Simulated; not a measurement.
```xyz
15

C     1.4584   -1.2464    0.9161
C    -0.0597   -1.4459    1.1160
B    -0.6375    0.0093    1.0844
Al   -1.4749    0.9845   -0.6151
C    -0.3443    1.8056   -1.9951
H     1.8925   -0.6472    1.7199
H     1.9719   -2.2104    0.9033
H     1.6842   -0.7447   -0.0295
H    -0.2171   -1.9403    2.0803
H    -0.4334   -2.1121    0.3338
H    -0.4823    0.6324    2.1078
H    -3.0646    1.0435   -0.7979
H     0.2044    1.0272   -2.5392
H    -0.9114    2.3827   -2.7290
H     0.4138    2.4620   -1.5558
```

The species carries charge 0 and has multiplicity 1.

Problem. List the PBE0/def2-TZVPP orbital energies in eV (the Gaussian-basis code of the program). (Best estimate.)

Solution. Computed: Occupied: -1527.00, -278.21, -277.70, -277.27, -184.36, -112.92, -73.06, -72.83, -72.80, -21.36, -18.85, -17.35, -13.53, -12.60, -11.45, -10.94, -10.88, -10.45, -10.40, -9.82, -8.73, -7.86, -6.73. Lowest empty: -1.62, -1.04, 0.84, 1.47, 1.95, 2.27, 2.36, 2.72.
